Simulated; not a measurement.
The numbers below are computed, except where a source is named.
Minus the highest occupied eigenvalue as an estimate of the ionisation energy, Sm20+ to Sm39+. The LB94 potential has the -1/r tail that LDA and GGA lack but no energy functional. Level of theory: non-relativistic Kohn-Sham, LB94 model potential, spin-polarised, spherical densities, point nucleus; open shells are filled with parallel spins first (spin-orbit coupling, left out, can overturn this in heavy ions); relativity is left out, which matters for an element this heavy (a radial shooting solver on a logarithmic mesh with Libxc functionals).

species      configuration     HOMO  -e(HOMO) (eV)  <r> (bohr)  IE, NIST (eV)       kind
Sm20+             [Kr] 4d6  4d down         620.95       0.593            617     theory
Sm21+             [Kr] 4d5    4d up         663.90       0.587            658     theory
Sm22+             [Kr] 4d4    4d up         702.29       0.580            702     theory
Sm23+             [Kr] 4d3    4d up         741.31       0.573            742     theory
Sm24+             [Kr] 4d2    4d up         780.94       0.567            782     theory
Sm25+             [Kr] 4d1    4d up         821.20       0.560            822     theory
Sm26+                 [Kr]       4p         971.36       0.557            976     theory
Sm27+    [Ar] 3d10 4s2 4p5  4p down         1012.6       0.552           1016     theory
Sm28+    [Ar] 3d10 4s2 4p4  4p down         1054.3       0.546           1060     theory
Sm29+    [Ar] 3d10 4s2 4p3    4p up         1100.3       0.544           1103     theory
Sm30+    [Ar] 3d10 4s2 4p2    4p up         1142.9       0.539           1180     theory
Sm31+    [Ar] 3d10 4s2 4p1    4p up         1186.0       0.534           1226     theory
Sm32+        [Ar] 3d10 4s2       4s         1291.9       0.530           1332     theory
Sm33+        [Ar] 3d10 4s1    4s up         1337.0       0.527         1381.6  semi-emp.
Sm34+            [Ar] 3d10       3d         2369.2       0.225           2371     theory
Sm35+             [Ar] 3d9  3d down         2467.3       0.223           2466     theory
Sm36+             [Ar] 3d8  3d down         2566.8       0.221           2569     theory
Sm37+             [Ar] 3d7  3d down         2667.4       0.219           2676     theory
Sm38+             [Ar] 3d6  3d down         2769.1       0.216           2782     theory
Sm39+             [Ar] 3d5    3d up         2894.2       0.214           2887     theory

Reference values: NIST Atomic Spectra Database (exp. = measured, semi-emp. = semi-empirical, theory = theoretical value adopted there). Relativity is left out here, which matters for elements this heavy. Open shells are spherical and high-spin; term and fine-structure splittings are not resolved. For the highly charged ions the gap to NIST does not measure LB94 alone. Relativity, which these runs lack, binds the s electron of Sm33+ more strongly by about 24 eV (Dirac minus Schroedinger energy of a one-electron ion with the same level; inner penetration adds to it), while NIST minus -e(HOMO) is 44.581 eV. Steps in the NIST column where removal passes from j = l + 1/2 to j = l - 1/2 have no counterpart in these runs.

Run times: 20 timed runs behind this took 0.19 to 0.29 s of wall time each (median 0.23 s), on one thread (processor not recorded).
